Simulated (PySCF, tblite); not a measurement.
Isomers of C6H15PSi. Computed values, GFN2-xTB/tblite, gas phase, harmonic and unscaled. The method is semi-empirical: single wavenumbers can be off by several per cent or more. Modes of hydrogen on silicon can be 10 to 20 % off. One conformer each.

Electronic energies: PBE0/pcSseg-1 single points on the GFN2-xTB geometries (PySCF, gas phase).

```tsv
SMILES	electronic energy, lowest = 0 (kcal/mol)
CCP1CC[SiH2]CC1	5.2
C=[P@@]1(C)C[C@@H](C)[C@H]1[SiH3]	59.7
C[Si](C)(C)P1CCC1	0.0
[SiH3]P1CCCCCC1	11.6
C=C(C)P(CC)C[SiH3]	30.4
```

How do GFN2-xTB zero-point energies change the relative energies?

```
                           SMILES  ZPE (kcal/mol)  of it from modes above 1550 cm⁻¹  electronic (kcal/mol)  with ZPE, lowest = 0 (kcal/mol)  lowest mode (cm⁻¹)  rings
                C[Si](C)(C)P1CCC1           121.8                              64.7                    0.0                              0.0                  23      1
                  CCP1CC[SiH2]CC1           120.5                              61.3                    5.2                              3.9                  64      1
                  [SiH3]P1CCCCCC1           120.9                              60.3                   11.6                             10.6                  84      1
               C=C(C)P(CC)C[SiH3]           116.5                              63.6                   30.4                             25.0                  31      0
C=[P@@]1(C)C[C@@H](C)[C@H]1[SiH3]           115.7                              60.9                   59.7                             53.6                  37      1
```

The zero-point energies span 6.1 kcal/mol, from `C=[P@@]1(C)C[C@@H](C)[C@H]1[SiH3]` to `C[Si](C)(C)P1CCC1`. The order is unchanged.

And how do the electronic energies of GFN2-xTB itself compare?

`C[Si](C)(C)P1CCC1` 27.8; `CCP1CC[SiH2]CC1` 11.0; `[SiH3]P1CCCCCC1` 0.0; `C=C(C)P(CC)C[SiH3]` 31.5; `C=[P@@]1(C)C[C@@H](C)[C@H]1[SiH3]` 48.7 kcal/mol, lowest = 0. Against the energies above, taken from the same isomer `C[Si](C)(C)P1CCC1`, the largest difference is 39.4 kcal/mol.

What do entropy and thermal enthalpy add at 298.15 K and 1 bar (rigid rotor, harmonic oscillator, one conformer each)?

| SMILES | point group | symmetry number | S (cal/(mol K)) | H − H(0) (kcal/mol) | ZPE + H − H(0) − TS (kcal/mol) |
| --- | --- | --- | --- | --- | --- |
| CCP1CC[SiH2]CC1 | C1 | 1 | 100.1 | 7.36 | 98.0 |
| [SiH3]P1CCCCCC1 | C1 | 1 | 98.4 | 7.13 | 98.7 |
| C=C(C)P(CC)C[SiH3] | C1 | 1 | 113.2 | 8.71 | 91.4 |
| C=[P@@]1(C)C[C@@H](C)[C@H]1[SiH3] | C1 | 1 | 105.8 | 8.12 | 92.3 |

Not tabulated: `C[Si](C)(C)P1CCC1` (lowest mode only 23 cm⁻¹).

Wall-clock times with 23 atoms in the input, where recorded: PBE0/pcSseg-1 NMR shielding in PySCF (5 runs), 45 s to 2.3 min each. They ran on one thread of Arm Neoverse N1 or Arm Neoverse V1 (where recorded). Some hosts were shared with other jobs, which can slow a run.
